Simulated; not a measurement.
PBE against B3LYP (VWN5) for Ti(OH)4, multiplicity 1. Each level is taken at its own relaxed geometries (where no basis is named, def2-TZVP; DFT functionals carry a dispersion term only where D3 is named).

The structure compared is the lowest at B3LYP (VWN5) among those that both levels reach and that pass the checks made (modes over 15 cm⁻¹, clear bonding, no singlet with degenerate open orbitals and, where defined, T1 under 0.022 for singlets or 0.03 for open shells and <S²> within 0.1 of the pure value). Its geometry at B3LYP (VWN5):

```xyz
9

Ti     0.0000     0.0000     0.0000
O      1.2849    -0.0837     1.2772
H      2.1610     0.3104     1.3061
O      0.4068     1.2897    -1.2083
H      0.0190     2.1581    -1.3470
O     -1.5797     0.3785     0.8063
H     -2.4451    -0.0262     0.7018
O     -0.1119    -1.5845    -0.8750
H      0.2650    -2.4423    -0.6610
```
Charge 0, spin multiplicity 1.

```json
[
 {"quantity": "tetrahedral (C1) above tetrahedral (S4) [another conformation, H–O–Ti–O torsions 5/6/8/56/62/111° against 12/107°] (kcal/mol)", "PBE": "0.5", "B3LYP (VWN5)": "0.4", "PBE − B3LYP (VWN5)": "+0.1"},
 {"quantity": "mean O–H bond (Å)", "PBE": "0.970", "B3LYP (VWN5)": "0.961", "PBE − B3LYP (VWN5)": "+0.009"},
 {"quantity": "mean O–Ti bond (Å)", "PBE": "1.824", "B3LYP (VWN5)": "1.814", "PBE − B3LYP (VWN5)": "+0.010"},
 {"quantity": "highest mode (cm⁻¹)", "PBE": "3768", "B3LYP (VWN5)": "3871", "PBE − B3LYP (VWN5)": "-103"},
 {"quantity": "harmonic zero-point energy (kcal/mol)", "PBE": "31.18", "B3LYP (VWN5)": "31.81", "PBE − B3LYP (VWN5)": "-0.63"}
]
```

Energy differences are electronic, without zero-point terms. The ab initio and DFT runs are restricted. Only some starts were tried; other isomers or loose complexes may lie lower. Modes are matched by rank, not by symmetry. 

B3LYP (VWN5) is itself an approximate functional, so these are differences between two approximations. Differences are taken before rounding.
Like structures have the same bonds, angles within 12° and torsions within 30°; open shells and d-metal species must also agree within 0.045 Å and 12 % in the top mode, and such a diatomic may not be both longer by over 0.015 Å and stiffer by over 3 % at one level, to screen out the grossest mismatches of electronic state.
Bonds are judged by distance (1.2 times the sum of covalent radii, 1.32 for bridging hydrogen, 1.5 where pieces are held stiffly; atoms across a flat four-ring of two O, N, S or halogen bridges, and doubly bridged s-block atoms, are not joined).
